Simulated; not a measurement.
Four-centre ligand exchange

Start structure (AlNH₆O₃, closed shell), relaxed at PBE0-D4/def2-TZVP:

Al1  (0.134, -0.509, 0.002)
O2  (1.227, -0.515, -1.330)
O3  (0.811, -0.616, 1.583)
O4  (-1.421, -1.209, -0.243)
H5  (0.191, 1.945, -0.673)
N6  (-0.380, 1.438, -0.005)
H7  (1.096, -1.112, -2.063)
H8  (1.701, -0.937, 1.709)
H9  (-1.763, -1.859, 0.366)
H10  (-1.356, 1.538, -0.263)
H11  (-0.241, 1.837, 0.917)
(Å)

The step: AlH₃O₃ ([OH][Al]([OH])[OH]) + NH₃ → AlNH₄O₂ ([NH2][Al]([OH])[OH]) + H₂O (still joined by a long Al–O bond); bonds formed: O2–H5; dative contacts that become bonds: Al1–N6; bonds broken: H5–N6; bonds weakened to dative contacts: Al1–O2. Program: an electronic-structure code. Basis: def2-TZVPP and def2-QZVPP. Cores are frozen in the correlated methods. Extrapolation: Hartree–Fock as exp(−7.88 √X), correlation as X^−2.97. Energies below are by CCSD(T) at an estimated basis limit (MP2 extrapolated from triple and quadruple zeta, plus CCSD(T) − MP2 in triple zeta).

**Question.** What are the electronic barrier and the energy of the step, from the start structure to the end structure? (An estimate is asked for; the value comes from the calculation.)

**Answer.** By the calculation: Barrier 1.162 eV; step energy 0.942 eV (uphill); reverse barrier, their difference, 0.219 eV. Barrier and step energy count from the start structure, the reverse barrier from the end structure.

The saddle point: One imaginary mode of 747i cm⁻¹.
| pair | start (Å) | saddle (Å) | end (Å) |
| --- | --- | --- | --- |
| Al1–N6 | 2.01 | 1.89 | 1.81 |
| O2–H5 | 2.75 | 1.13 | 0.97 |
| Al1–O2 | 1.72 | 1.90 | 1.98 |
| H5–N6 | 1.01 | 1.45 | 2.30 |

Zero-point energy (harmonic, PBE0-D4): ZPE is 2.172 eV at the start and 2.067 eV at the saddle, so the barrier goes from 1.162 to 1.057 eV.

First-order rate constant out of the start structure at 698 K by transition-state theory, with harmonic vibrational free energies alone and no tunnelling: ΔA‡ = 1.257 eV, so k = (kB T/h) exp(−ΔA‡/kB T) ≈ 10^4 s⁻¹ (an order of magnitude at best: rotation, the number of equivalent paths and anharmonicity are left out).

The T1 diagnostic stays at or below 0.012.

Labels in which every atom is bracketed show which atoms are joined, not bond orders.

For scale, one of the runs: CCSD(T)/def2-TZVPP, 250 basis functions, launched by `dft run in.yaml --threads 8 --pin off --events-out ev --progress --plain --max-ram 19148MiB`. The run took 98 s on 8 CPU threads of an Intel Xeon (shared host), with 5.6 GiB of host memory at its peak.
